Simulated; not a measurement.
All-electron atom: U II in [Rn] 5f3 7s2. Method: scalar-relativistic Kohn-Sham, BLYP, spin-polarised, spherical densities, point nucleus; open shells are filled with parallel spins first (spin-orbit coupling, left out, can overturn this in heavy ions); computed with a radial shooting solver on a logarithmic mesh with Libxc functionals.

Local quantities along the radius. ELF = 1/(1 + alpha^2) is the electron localisation function; alpha = (tau - tau_W)/tau_unif compares the Pauli kinetic energy density with that of the uniform gas (summed over spins). tau is taken from the large components.

| r (bohr) | ELF | alpha |
|---|---|---|
| 0.001661 | 0.999 | 0.02747 |
| 0.002269 | 0.999 | 0.03498 |
| 0.003125 | 0.998 | 0.04826 |
| 0.004304 | 0.995 | 0.07338 |
| 0.00588 | 0.985 | 0.1243 |
| 0.008097 | 0.943 | 0.2458 |
| 0.01106 | 0.776 | 0.5366 |
| 0.01523 | 0.444 | 1.120 |
| 0.02098 | 0.345 | 1.379 |
| 0.02866 | 0.564 | 0.8793 |
| 0.03947 | 0.743 | 0.5882 |
| 0.05392 | 0.609 | 0.8013 |
| 0.07425 | 0.350 | 1.362 |
| 0.1023 | 0.587 | 0.8391 |
| 0.1397 | 0.678 | 0.6890 |
| 0.1924 | 0.316 | 1.472 |
| 0.2649 | 0.595 | 0.8255 |
| 0.3619 | 0.679 | 0.6879 |
| 0.4984 | 0.320 | 1.458 |
| 0.6809 | 0.586 | 0.8398 |
| 0.9377 | 0.529 | 0.9442 |
| 1.291 | 0.410 | 1.199 |
| 1.764 | 0.572 | 0.8649 |
| 2.43 | 0.305 | 1.510 |
| 3.346 | 0.259 | 1.690 |
| 4.571 | 0.748 | 0.5811 |
| 6.295 | 0.919 | 0.2970 |
| 8.6 | 0.775 | 0.5395 |

On this mesh the ELF has minima near r = 0.021, 0.074, 0.19, 0.50, 1.1, 2.9 bohr, which separate the shells, and maxima near 0.039 (0.74), 0.12 (0.70), 0.31 (0.71), 0.80 (0.64), 1.8 (0.57), 6.3 (0.92).

The run behind this took 0.5 s on one thread of Arm Neoverse N1. The host was shared with other jobs, which can slow a run.
